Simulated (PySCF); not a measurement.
C2H8AlAsO.
Bonds: C1–O2, O2–Al3, Al3–C4, C4–As5. Hydrogens: H6, H7, H8 on C1; H9 on Al3; H10, H11 on C4; H12, H13 on As5.

Computed by this run: PBE0-D3(BJ)/def2-SVP geometry optimisation, gas phase in PySCF; density fitting, grid level 1; the optimiser is geomeTRIC in internal coordinates, started from a GFN2-xTB structure with every atom displaced at random (about 0.01 Å).

Step 0: E = -71662.4078 eV
```
atom  x, y, z in Å  |  force x, y, z in eV/Å
C1      2.8589    0.4744   -0.2794   -2.385   1.497   0.179
O2      1.4880    0.2956    0.0415    1.840   0.130  -0.529
Al3    -0.1034    0.0801    0.4586   -0.183  -0.150  -0.239
C4     -1.4798   -0.5565   -0.7770   -0.508   0.043   0.625
As5    -3.2277   -0.5750    0.2190    0.225  -0.085  -0.223
H6      3.1607   -0.2497   -1.0054    0.496  -0.843  -0.719
H7      3.4653    0.4224    0.6142    0.487  -0.152   0.538
H8      2.9874    1.4967   -0.7278    0.081  -0.592   0.227
H9     -0.4158    0.4217    1.9450   -0.211   0.070   0.383
H10    -1.6570    0.0662   -1.6559    0.075   0.280  -0.293
H11    -1.3609   -1.5770   -1.1560    0.191  -0.235  -0.040
H12    -2.6346   -1.1353    1.5056   -0.050  -0.171   0.106
H13    -3.0753    0.8196    0.8073   -0.058   0.209  -0.015
```

Q: Estimate the geometry and energy of step 1. (The exact step hangs on the optimiser's Hessian estimate; all steps are aligned on step 0, rigid shifts and turns removed.)

A: E = -71662.5367 eV, largest force 0.559 eV/Å
```
atom  x, y, z in Å  |  force x, y, z in eV/Å
C1      2.8326    0.4730   -0.3223   -0.470   0.230   0.034
O2      1.5146    0.3046    0.0549    0.201   0.010  -0.096
Al3    -0.0768    0.1072    0.5426    0.116  -0.054  -0.160
C4     -1.4339   -0.5267   -0.7107   -0.487   0.023   0.273
As5    -3.2455   -0.6022    0.1396    0.205   0.049  -0.009
H6      3.1294   -0.2797   -1.0723    0.112  -0.054   0.031
H7      3.5032    0.4092    0.5511    0.122  -0.078  -0.027
H8      2.9783    1.4716   -0.7798    0.054  -0.095   0.023
H9     -0.4103    0.4443    2.0469   -0.057   0.018   0.091
H10    -1.5626    0.1154   -1.5963    0.120   0.030  -0.061
H11    -1.2595   -1.5446   -1.0924    0.141  -0.031  -0.041
H12    -2.7725   -1.1864    1.4719   -0.024  -0.087  -0.002
H13    -3.1912    0.7973    0.7565   -0.034   0.039  -0.057
```

The energy changes by -0.1289 eV. The first-order estimate −F·Δx gives -0.2158 eV and the mean of the old and new forces, exact on a quadratic surface, -0.1290 eV. The step makes an angle of 81° with the force vector and moves no atom by more than 0.151 Å.

What follows is the cost of the whole optimisation. Time: 35 s of wall time; peak memory 0.55 GiB. Hardware: one thread of an Intel Xeon Platinum 8488C, on a shared host.
